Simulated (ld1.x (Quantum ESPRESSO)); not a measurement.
# Which change was made? (Pa, TM)

- Element: Pa
- Generator: ld1.x (Quantum ESPRESSO) 7.5
- Type: norm-conserving Troullier–Martins (Kleinman–Bylander form)
- Functional: PBEsol
- Relativity: scalar-relativistic
- Frozen core: [Xe] 4f14 5d10
- Valence charge: 13
- Reference configuration: 5f2 6s2 6p6 6d1 7s1.5 7p0 (charge +0.5)
- Partial waves: 6s (bound): rc 1.40 bohr; 6p (bound): rc 1.85 bohr; 6d (bound): rc 4.10 bohr; 5f (bound): rc 1.85 bohr
- Local potential: all-electron potential smoothed inside 2.05 bohr (lloc = -1)
- Core correction: none

Occupied shells without a wave of their own: 7s. They enter only through the test configuration that unscreens the potential.

Cutoffs, loose and tight: the cutoffs (Ry, on a coarse ladder) from which the occupation-weighted sum of valence levels, in a spherical-Bessel basis at the reference potential, stays within 10 and 1 mRy of its value at 400 Ry. They do not see the model core or the augmentation charge, which bear on the density cutoff. Test errors are all-electron minus pseudo excitation energies from the reference, over the configurations 5f2 6s2 6p6 6d1 7s2 7p0; 5f2 6s2 6p6 6d1 7s1 7p0; 5f2 6s2 6p6 6d1 7s0 7p0; 5f2 6s2 6p6 6d1 7s0 7p2; 5f2 6s2 6p5 6d1 7s2 7p0; 5f1 6s2 6p6 6d2 7s2 7p0; 5f3 6s2 6p6 6d0 7s2 7p0; variants that change the core or the reference have their own tests. The largest error is taken over the tests solved by every variant that gives reliable tests at all, those not shown here included: 5f1 6s2 6p6 6d2 7s2 7p0; 5f2 6s2 6p5 6d1 7s2 7p0; 5f2 6s2 6p6 6d1 7s0 7p0; 5f2 6s2 6p6 6d1 7s1 7p0; 5f2 6s2 6p6 6d1 7s2 7p0; 5f3 6s2 6p6 6d0 7s2 7p0.

The base gives: outcome: generated; cutoff, loose: 80 Ry; cutoff, tight: 100 Ry; bound ghosts: none; largest test error (meV): -267.

After one change the result is: outcome: failed: the pseudo-atom did not reach self-consistency. Which change was it?
A. local potential the d channel
B. wave 5f (bound): rc 1.85 bohr becomes 5f (bound): rc 2.80 bohr
C. type ultrasoft; waves now 6s (bound): rc 1.40 bohr; 7s (bound): rc 1.40 bohr; 6p (bound): rc 1.85 bohr; 7p (bound): rc 1.85 bohr; 6d (bound): rcut 3.55, rcutus 4.10 bohr; 6d channel at 0.55 Ry: rcut 3.55, rcutus 4.10 bohr; 5f (bound): rcut 1.60, rcutus 1.85 bohr; 5f channel at -0.05 Ry: rcut 1.60, rcutus 1.85 bohr; local potential all-electron potential smoothed inside 1.40 bohr (lloc = -1); augmentation built from norm-conserving waves at rcut, not smoothed further
D. wave 6p (bound): rc 1.85 bohr becomes 6p (bound): rc 1.36 bohr

A. The others give: wave 5f (bound): rc 1.85 bohr becomes 5f (bound): rc 2.80 bohr → outcome: generated; cutoff, loose: 55 Ry; cutoff, tight: 100 Ry; bound ghosts: none; largest test error (meV): +336 | wave 6p (bound): rc 1.85 bohr becomes 6p (bound): rc 1.36 bohr → outcome: generated; cutoff, loose: 140 Ry; cutoff, tight: 230 Ry; bound ghosts: none; largest test error (meV): -271 | type ultrasoft; waves now 6s (bound): rc 1.40 bohr; 7s (bound): rc 1.40 bohr; 6p (bound): rc 1.85 bohr; 7p (bound): rc 1.85 bohr; 6d (bound): rcut 3.55, rcutus 4.10 bohr; 6d channel at 0.55 Ry: rcut 3.55, rcutus 4.10 bohr; 5f (bound): rcut 1.60, rcutus 1.85 bohr; 5f channel at -0.05 Ry: rcut 1.60, rcutus 1.85 bohr; local potential all-electron potential smoothed inside 1.40 bohr (lloc = -1); augmentation built from norm-conserving waves at rcut, not smoothed further → outcome: generated, overlap not positive; bound ghosts: not determined (overlap not positive); largest test error (meV): 7 of 7 tests not solved or not reliable. A file whose overlap is not positive is unfit for use, and its test errors describe a broken file.

Timing: 5 timed runs behind this (1 unconverged or failed) lasted 4.2 to 45 s of wall time each (median 6.6 s), on one thread (processor not recorded).
